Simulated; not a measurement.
Values are calculated unless marked as measured or tabulated.
All-electron atom: Np XIV in [Hg] (the NIST ground configuration). Code: a radial shooting solver on a logarithmic mesh with Libxc functionals. Model: non-relativistic Kohn-Sham, PBE, spin-polarised, spherical densities, point nucleus; relativity is left out, which matters for an element this heavy.

Radial electron density D(r) = 4 pi r^2 rho(r):

| r (bohr) | D(r) (e/bohr) |
|---|---|
| 0.002582 | 30.12 |
| 0.003444 | 45.67 |
| 0.004557 | 65.10 |
| 0.006078 | 87.61 |
| 0.008042 | 107.5 |
| 0.01073 | 119.5 |
| 0.01431 | 119.1 |
| 0.01893 | 112.8 |
| 0.02525 | 116.9 |
| 0.0334 | 142.0 |
| 0.04455 | 170.2 |
| 0.05942 | 167.3 |
| 0.07862 | 149.1 |
| 0.1049 | 160.0 |
| 0.1399 | 163.6 |
| 0.1851 | 121.9 |
| 0.2468 | 115.2 |
| 0.3266 | 121.5 |
| 0.4356 | 68.98 |
| 0.5809 | 39.15 |
| 0.7686 | 34.82 |
| 1.025 | 16.87 |
| 1.367 | 5.090 |
| 1.809 | 1.258 |
| 2.413 | 0.1143 |
| 3.193 | 0.002261 |

D(r) has 4 maxima, at r = 0.0122, 0.0502, 0.125, 0.299 bohr, and minima at 0.0207, 0.0831, 0.219 bohr, inside which lie 1.90, 11.47, 30.92 electrons.

Cost: the run behind this took 0.25 s (wall time) on one thread (processor not recorded).
